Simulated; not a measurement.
Ts, configuration [Rn] 5f14 6d10 7s2 7p5 (a chosen configuration; the ground configuration is not known).

Method: scalar-relativistic Kohn-Sham, PBE, spin-unpolarised, spherical densities, point nucleus; computed with a radial shooting solver on a logarithmic mesh with Libxc functionals.

Energy parts (eV):
part                       energy
total                 -1447236.37
kinetic                2073629.73
electron-nucleus      -4003473.91
Hartree                 502963.94
exchange-correlation    -20356.12

Orbitals (lengths in bohr, moments of r in powers of bohr; r(max) is where P^2 peaks; r(90%) holds 90 % of the orbital's charge):
orbital	occ.	eigenvalue (eV)	r(max)	r(90%)
1s	2	-220263.1	0.004490	0.0171
2s	2	-45967.15	0.03082	0.0594
2p	6	-32805.81	0.02997	0.0647
3s	2	-12449.47	0.09057	0.146
3p	6	-8972.425	0.1018	0.166
3d	10	-7157.736	0.08484	0.159
4s	2	-3648.691	0.2017	0.300
4p	6	-2531.102	0.2319	0.348
4d	10	-1842.319	0.2352	0.367
4f	14	-1227.488	0.1974	0.358
5s	2	-1000.400	0.4001	0.578
5p	6	-625.6122	0.4685	0.686
5d	10	-370.1682	0.5138	0.781
6s	2	-210.0946	0.7770	1.14
5f	14	-139.8248	0.5556	0.931
6p	6	-102.8712	0.9544	1.45
6d	10	-31.0639	1.180	1.97
7s	2	-25.2627	1.657	2.64
7p	5	-6.1373	2.375	4.25

The highest occupied level is 7p at -6.137 eV. Summed over all electrons, <r^2> = 97.60 bohr^2, which gives a Langevin (diamagnetic) susceptibility term of -77.3 x 10^-6 cm^3/mol.

The run behind this took 0.28 s of wall time on one thread (processor not recorded).
